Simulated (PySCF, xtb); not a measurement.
C2H5BClFO, SMILES FB(Cl)OCC.

GFN2-xTB (xtb) at its own geometry gives an orbital gap of 6.25 eV and a dipole moment of 3.20 D.

Coordinates come from a PBE-D3(BJ)/def2-SVP optimisation. This is a generated structure with no PubChem entry under its InChIKey; it may be hypothetical. The values are those of a single conformer.

Task: What does PBE0/def2-TZVP run with PySCF give? (The exact figures need the calculation; the answer reports its results.)

Result: gap 9.66 eV (levels -9.21 and 0.46 eV), dipole 2.58 D.
